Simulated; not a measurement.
Reactions of C₃HNO (`N#CC=C=O`).

Isolated molecules relaxed with PBE0-D4/def2-TZVP; ΔE leaves out vibrations. CCSD(T)/CBS adds triple-zeta CCSD(T) − MP2 to the extrapolated MP2 energy (def2 sets, frozen cores). This one scheme is used for every species. Elements past krypton have def2 core potentials. For Ga, Ge, Te outer-core shells are correlated without core-valence functions, which leaves a few kJ/mol of doubt a bond. Scalar relativity is left out up to krypton. Each species was taken in one conformer, which may not be the lowest.

(1) Order these by ΔE at CCSD(T)/CBS, lowest first. (An estimate is asked.)
A. `N#CC=C=O` + H₂Te → `O=C=C[TeH]` + `C#N`
B. `N#CC=C=O` + H₂O → `O=C=CO` + `C#N`
C. `N#CC=C=O` + `[OH][GaH2]` → `N#C[O][GaH2]` + `C=C=O`
D. `N#CC=C=O` + `[CH3][GeH2][CH3]` → `[CH3][GeH]([CH3])[C]#N` + `C=C=O`

Largest T1 diagnostic: 0.017, for `N#CC=C=O`.

Answers

(1) D (-13.9 kcal/mol), A (+0.3 kcal/mol), C (+9.7 kcal/mol), B (+27.9 kcal/mol).

Wall times of runs on species here: PBE0-D4/def2-TZVP vibrational analysis (11 runs), 0.8 s to 4.2 min each. They ran on 2 to 4 threads of Arm Neoverse V1 or Arm Neoverse V2 (where recorded). Some shared hosts; development build.
